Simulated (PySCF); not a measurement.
Isomers of C5H13OPSi. Level of theory: PySCF 2.14.0, PBE0-D3(BJ)/def2-SVP geometry optimisation, gas phase. One conformer each; no zero-point energy, no entropy. No frequencies were run at this level. Point groups hold within 0.08 Å.

Problem. Order them by energy at this level, lowest first, and give relative energies in kcal/mol.
A. `[CH3:1][SiH2:2][P:3]1[CH2:4][CH2:5][O:6][CH2:7][CH2:8]1` with C1–Si2–P3–C4 168°, Si2–P3–C4–C5 -153°, P3–C4–C5–O6 63°, C4–C5–O6–C7 -68°, C5–O6–C7–C8 68°
B. `[SiH3:1][CH2:2][P:3]1[CH2:4][CH2:5][O:6][CH2:7][CH2:8]1` with Si1–C2–P3–C4 -171°, C2–P3–C4–C5 156°, P3–C4–C5–O6 -64°, C4–C5–O6–C7 67°, C5–O6–C7–C8 -66°
C. `[CH3:1][Si@H:2]1[CH2:3][CH2:4][P@H:5](=[O:6])[CH2:7][CH2:8]1` with C1–Si2–C3–C4 173°, Si2–C3–C4–P5 -58°, C3–C4–P5–O6 -176°, C4–P5–C7–C8 -57°

Solution. C (0.0), A (23.8), B (33.6).

As drawn, the lowest has a P=O bond, which the highest lacks.

```tsv
SMILES	E (Eh)	E rel (kcal/mol)	dipole (D)	point group	A, B, C (MHz)
C[Si@H]1CC[P@H](=O)CC1	-903.52062	0.0	4.76	Cs	3043, 871.9, 730.4
C[SiH2]P1CCOCC1	-903.48273	23.8	0.92	C1	2954, 826.8, 720.3
[SiH3]CP1CCOCC1	-903.46709	33.6	0.85	C1	3263, 758.6, 664.8
```

Problem. How do the relative energies change in single points at PBE0/pcSseg-1 (no added dispersion term) on the same geometries?

Solution. 
```json
{"SMILES": "C[Si@H]1CC[P@H](=O)CC1", "PBE0-D3(BJ)/def2-SVP (kcal/mol)": "0.0", "PBE0/pcSseg-1 (kcal/mol)": "0.0", "shift": "0.0"}
{"SMILES": "C[SiH2]P1CCOCC1", "PBE0-D3(BJ)/def2-SVP (kcal/mol)": "23.8", "PBE0/pcSseg-1 (kcal/mol)": "27.2", "shift": "+3.4"}
{"SMILES": "[SiH3]CP1CCOCC1", "PBE0-D3(BJ)/def2-SVP (kcal/mol)": "33.6", "PBE0/pcSseg-1 (kcal/mol)": "37.1", "shift": "+3.5"}
```

Each column counts from its own lowest isomer. The order is unchanged; the largest shift is 3.5 kcal/mol.

Wall-clock times with 21 atoms in the input: PBE0/pcSseg-1 NMR shielding (3 runs), 30 to 81 s each; PBE0-D3(BJ)/def2-SVP geometry optimisation (3 runs), 62 s to 3.7 min each. They ran on one thread of various AMD EPYC and Arm Neoverse processors. The times give a sense of scale, and aren't a controlled comparison. The hosts were shared, so the times are rough.
